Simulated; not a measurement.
Reactions of `C=CC=S`.

Calculated with an electronic-structure code (gas phase, PBE0-D4/def2-TZVP geometries, no zero-point term in ΔE). CBS: MP2 limit from def2 TZ/QZ plus the TZ coupled-cluster correction, frozen cores. This one scheme is used for every species. Functionals use def2-TZVPP. Elements past krypton have def2 core potentials. For I outer-core shells are correlated without core-valence functions, which leaves a few kJ/mol of doubt a bond. One conformer a species, not always the lowest.

| reaction | B2PLYP (kJ/mol) |
| --- | --- |
| `C=CC=S` + `N[SiH3]` → `[SiH3]NC=S` + ethylene | -17 |
| `C=CC=S` + `C[SiH2]O` → `C=CO[SiH2]C` + `C=S` | 74 |
| `C=CC=S` + HI → `C=CI` + `C=S` | 59 |
| `C=CC=S` + ethane → `CCC=S` + ethylene | 32 |

(1) Give the CCSD(T)/CBS values in the same order. (Best estimate.)

Largest T1 diagnostic: 0.017, for `[SiH3]NC=S`.

## Answers

(1) The calculation gave: -12, 73, 52, 26 kJ/mol.

Wall-clock times of runs on species here: PBE0-D4/def2-TZVP vibrational analysis (10 runs), 3.6 s to 2.5 min each. They ran on 2 to 4 threads of various AMD EPYC and Arm Neoverse processors (where recorded). Some shared hosts; development build.
